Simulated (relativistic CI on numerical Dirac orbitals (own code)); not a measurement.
Radial Dirac CI calculation of Tc IV.

Command:

```sh
python run_levels.py task.json out
```

Input:

```
atom Tc  Z=43  charge=3  electrons=40
nucleus A=97  rms_radius_fm=4.4112
hamiltonian dirac-coulomb  breit=on  qed=on  c_scale=2
orbitals kli  potential=per-configuration
slater_scale 1
correlation none
mixing on
grid step=0.0125 r_max=50.3
scf mixing=0.4 start=green max_iterations=20 tolerance=2e-08 node_fill=0.05
configurations
  [Kr] 4d4
  [Kr] 4d3 5s
end
```

Output:

```
SCF 1: [Kr] 4d4
 iter      energy (Ha)   residual   last orbital (Ha)
    1     -4204.995727   2.30e+00     -2.96107
    2     -4219.970221   7.74e-01     -1.87312
    3     -4221.977096   8.85e-02     -1.49131
    4     -4222.000409   6.19e-02     -1.56635
    5     -4222.007943   1.49e-02     -1.54299
    6     -4222.007877   6.84e-04     -1.52857
    7     -4222.007930   2.05e-04     -1.52928
    8     -4222.007933   2.15e-05     -1.52919
    9     -4222.007932   1.37e-06     -1.52916
   10     -4222.007932   2.36e-07     -1.52917
   11     -4222.007932   1.00e-09     -1.52917
SCF 2: [Kr] 4d3 5s
 iter      energy (Ha)   residual   last orbital (Ha)
    1     -4205.955432   2.24e+00     -1.63087
    2     -4219.672542   7.72e-01     -1.31597
    3     -4221.642955   8.79e-02     -1.17862
    4     -4221.663098   6.66e-02     -1.19024
    5     -4221.670539   1.64e-02     -1.17917
    6     -4221.670417   8.35e-04     -1.17238
    7     -4221.670442   3.13e-04     -1.17199
    8     -4221.670428   5.52e-05     -1.17190
    9     -4221.670426   2.46e-06     -1.17187
   10     -4221.670426   6.50e-08     -1.17187
   11     -4221.670426   5.53e-09     -1.17187
orbital energies (Ha): 3p3/2 -16.5035  3d3/2 -10.7512  3d5/2 -10.7162  4s -3.9085  4p1/2 -2.9822  4p3/2 -2.9565  4d3/2 -1.5323  4d5/2 -1.5292
configuration averages (Ha): Dirac-Coulomb, Breit, QED
  4d4                          -4222.007932    0.643998    1.359851
  4d3 5s                       -4221.670426    0.644188    1.360304
levels: no., configuration, term, J, E (cm-1), weight
   1 4d4                    5D   0                0.0  1.00
   2 4d4                    5D   1               65.3  1.00
   3 4d4                    5D   2              193.7  1.00
   4 4d4                    5D   3              381.0  1.00
   5 4d4                    5D   4              622.3  1.00
   6 4d4                    3H   4            17534.3  0.99
   7 4d4                    3H   5            17671.9  1.00
   8 4d4                    3H   6            17829.7  1.00
   9 4d4                    3P   0            18669.3  0.99
  10 4d4                    3P   1            19049.5  0.99
  11 4d4                    3P   2            19744.1  0.99
  12 4d4                    3F   2            19962.1  1.00
  13 4d4                    3F   3            20011.2  0.97
  14 4d4                    3F   4            20089.2  0.97
lowest total energy -4220.125809 Ha
end: converged
```

Against the reference input this run has: iteration limit 20, speed of light × 2. The reference run ends at -4278.110187 Ha with Breit and QED terms. With a changed speed of light or nuclear radius the levels are not those of the real ion, and the QED model is not rescaled.

With so few configurations and no correlation, terms lie too far apart (by 10 to 50 % or more near neutrality), their order can be wrong, and levels of other configurations are missing.
